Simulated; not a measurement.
Cost and result up the ladder for the cluster Si₄C₃ (7 atoms). Total charge 0; singlet. Geometry: r2SCAN-D4/def2-SVP.

```
atom   x (Å)   y (Å)   z (Å)
 Si1  -1.510   2.409   0.948
 Si2   1.560  -0.300  -0.857
 Si3   0.432   1.748  -0.136
 Si4   1.250  -2.599  -0.818
  C5   0.064  -1.472  -0.117
  C6  -1.131   0.697   0.648
  C7  -0.665  -0.484   0.331
```

The program on 4 threads of Arm Neoverse V1 on a shared host. Times are rough, and most runs start from the orbitals of an earlier one. No level here is sound enough to serve as a yardstick. Binding counts from free atoms at the same level (Si triplet, C triplet; other spins of the atoms weren't run), without zero-point energy or a counterpoise term.

Correlated methods freeze 23 core orbitals. Another isomer (singlet) lies 0.08 eV lower at PBE0-D4/def2-TZVP; other spin states weren't run for this one.

Correlated methods converge slowly with the basis.

```
                         level  functions  wall time  binding energy per atom (eV)                                    remarks
             BLYP-D4/def2-TZVP        241      4.1 s                          4.48              restricted SCF unstable in HF
PBE-D4/def2-TZVP (with forces)        241      4.2 s                          4.73              restricted SCF unstable in HF
           r2SCAN-D4/def2-TZVP        241        7 s                          4.50              restricted SCF unstable in HF
             PBE0-D4/def2-TZVP        241      8.5 s                          4.51              restricted SCF unstable in HF
             ωB97M-V/def2-TZVP        241       17 s                          4.37              restricted SCF unstable in HF
            CCSD(T)/def2-TZVPP        261    9.3 min                          4.20  large T1 (0.024), restricted SCF unstable
```
